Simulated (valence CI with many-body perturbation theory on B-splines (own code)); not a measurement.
**Level structure of Md96+**

Calculated by valence CI with perturbative core correlation (CI+MBPT): three valence electrons over a frozen Dirac-Fock core [He], radial functions for each j: 11 s, 11 p, 9 d, 7 f, 5 g, 2 h, 1 i, with the one-electron correlation potential Σ1 (screened to all orders), the two-electron term Σ2, the three-electron term Σ3, Breit, model QED; selected single and double excitations, second order for the rest (own B-spline code, finite nucleus).

The last digits are not significant, and no measured levels were compared; by estimate large intervals hold to a few tenths of a per cent, small ones and those within an open d or f shell to about a per cent.

Levels 46 to 90 of 91, with energies above the lowest level, (2s^2 2p1/2) J=1/2. "Leading %" is the weight of the configuration and term that name the level; weights of strongly mixed levels are sums over their largest components and can fall short. In the jj column 3d3/2^4 stands for four electrons in 3d with j = 3/2.

```tsv
No.	Configuration	Term	J	E (eV)	Leading %	Second component	Leading jj	g
46	2s2p3s	²P°	1/2	30100	89	11 % 2s2p3s ⁴P°	2s 2p3/2 3s (100 %)	0.812
47	2s2p3p	²D	5/2	30105	44	38 % 2s2p3p ⁴D	2s 2p3/2 3p1/2 (100 %)	1.262
48	2s2p3p	⁴P	3/2	30109	45	27 % 2s2p3p ⁴S	2s 2p3/2 3p1/2 (100 %)	1.581
49	2s2p3s	²P°	3/2	30116	82	17 % 2s2p3s ⁴P°	2s 2p3/2 3s (100 %)	1.347
50	2s2p3p	²P	1/2	30245	45	22 % 2s2p3p ²S	2s 2p3/2 3p1/2 (99 %)	1.254
51	2s2p3p	²D	3/2	30246	60	19 % 2s2p3p ²P	2s 2p3/2 3p1/2 (99 %)	0.940
52	2p²3s	⁴P	3/2	30432	88	9 % 2p²3s ²P	2p1/2 2p3/2 3s (100 %)	1.620
53	2p²3s	²D	5/2	30446	66	34 % 2p²3s ⁴P	2p1/2 2p3/2 3s (100 %)	1.263
54	2p²3s	²P	1/2	30448	66	33 % 2p²3s ⁴P	2p1/2 2p3/2 3s (99 %)	1.264
55	2p²3s	²D	3/2	30459	64	35 % 2p²3s ²P	2p1/2 2p3/2 3s (100 %)	0.905
56	2p²3p	⁴P°	1/2	30533	50	28 % 2p²3p ⁴D°	2p1/2 2p3/2 3p1/2 (100 %)	1.708
57	2p²3p	⁴D°	3/2	30537	53	24 % 2p²3p ²D°	2p1/2 2p3/2 3p1/2 (100 %)	1.086
58	2p²3p	²F°	5/2	30545	51	30 % 2p²3p ²D°	2p1/2 2p3/2 3p1/2 (100 %)	0.996
59	2p²3p	²P°	3/2	30640	44	23 % 2p²3p ²D°	2p1/2 2p3/2 3p1/2 (99 %)	1.263
60	2s²4s	²S	1/2	30886	98		2s^2 4s (98 %)	1.978
61	2s²4p	²P°	1/2	30942	98		2s^2 4p1/2 (98 %)	0.642
62	2s2p4s	⁴P°	1/2	31193	79	20 % 2s2p4s ²P°	2s 2p1/2 4s (100 %)	2.219
63	2s2p4s	⁴P°	3/2	31231	57	43 % 2s2p4s ²P°	2s 2p1/2 4s (100 %)	1.482
64	2s2p4p	⁴D	1/2	31242	68	21 % 2s2p4p ²P	2s 2p1/2 4p1/2 (100 %)	0.347
65	2s2p4s	²P°	1/2	31245	90	10 % 2s2p4s ⁴P°	2s 2p1/2 4s (100 %)	0.743
66	2s2p4p	⁴D	3/2	31280	38	36 % 2s2p4p ²D	2s 2p1/2 4p1/2 (100 %)	1.037
67	2s2p4p	⁴P	1/2	31302	41	30 % 2s2p4p ²S	2s 2p1/2 4p1/2 (100 %)	1.727
68	2p²4s	⁴P	1/2	31725	44	32 % 2p²4s ²S	2p1/2^2 4s (98 %)	1.977
69	2s²4p	²P°	3/2	31744	98		2s^2 4p3/2 (98 %)	1.317
70	2p²4p	²P°	1/2	31770	48	37 % 2p²4p ⁴D°	2p1/2^2 4p1/2 (98 %)	0.641
71	2s²4d	²D	3/2	31775	99		2s^2 4d3/2 (99 %)	0.782
72	2s²4d	²D	5/2	31964	98		2s^2 4d5/2 (98 %)	1.185
73	2s²4f	²F°	5/2	31976	98		2s^2 4f5/2 (98 %)	0.841
74	2s2p3p	⁴D	7/2	32008	100		2s 2p3/2 3p3/2 (100 %)	1.370
75	2s2p3p	²P	3/2	32026	54	32 % 2s2p3p ⁴S	2s 2p3/2 3p3/2 (99 %)	1.439
76	2s2p4p	⁴P	3/2	32050	30	26 % 2s2p4p ⁴D	2s 2p1/2 4p3/2 (99 %)	1.360
77	2s2p3p	⁴P	5/2	32055	53	41 % 2s2p3p ²D	2s 2p3/2 3p3/2 (99 %)	1.359
78	2s2p3p	²S	1/2	32064	46	39 % 2s2p3p ²P	2s 2p3/2 3p3/2 (100 %)	1.288
79	2s²4f	²F°	7/2	32065	98		2s^2 4f7/2 (98 %)	1.127
80	2s2p4d	⁴F°	3/2	32077	56	16 % 2s2p4d ²D°	2s 2p1/2 4d3/2 (100 %)	0.690
81	2s2p4p	²D	5/2	32091	43	39 % 2s2p4p ⁴D	2s 2p1/2 4p3/2 (99 %)	1.283
82	2s2p4p	²D	3/2	32092	39	26 % 2s2p4p ²P	2s 2p1/2 4p3/2 (100 %)	1.251
83	2s2p4p	²P	1/2	32094	44	21 % 2s2p4p ²S	2s 2p1/2 4p3/2 (99 %)	1.372
84	2s2p3d	⁴D°	5/2	32112	42	22 % 2s2p3d ²D°	2s 2p3/2 3d3/2 (98 %)	1.178
85	2s2p4d	²F°	5/2	32115	38	35 % 2s2p4d ⁴F°	2s 2p1/2 4d3/2 (98 %)	0.969
86	2s2p3d	⁴D°	3/2	32120	19	16 % 2s2p3d ⁴P°	2s 2p1/2 4d3/2 (57 %)	1.106
87	2s2p3d	²F°	7/2	32121	49	42 % 2s2p3d ⁴F°	2s 2p3/2 3d3/2 (99 %)	1.150
88	2s2p4d	⁴D°	1/2	32125	48	41 % 2s2p4d ²P°	2s 2p1/2 4d3/2 (95 %)	0.551
89	2s2p3d	⁴D°	3/2	32126	24	22 % 2s2p3d ⁴P°	2s 2p3/2 3d3/2 (57 %)	1.166
90	2s2p3d	⁴P°	1/2	32136	77	15 % 2s2p3d ⁴D°	2s 2p3/2 3d3/2 (95 %)	1.979
```

Where two levels of one J and parity lie close, their mixing, g and order are uncertain.

Time and hardware: the calculation behind this took 2.4 min (wall time) on one thread of Intel Xeon Platinum 8259CL (Skylake/Cascade Lake). The host was shared with other jobs, which can slow a run.
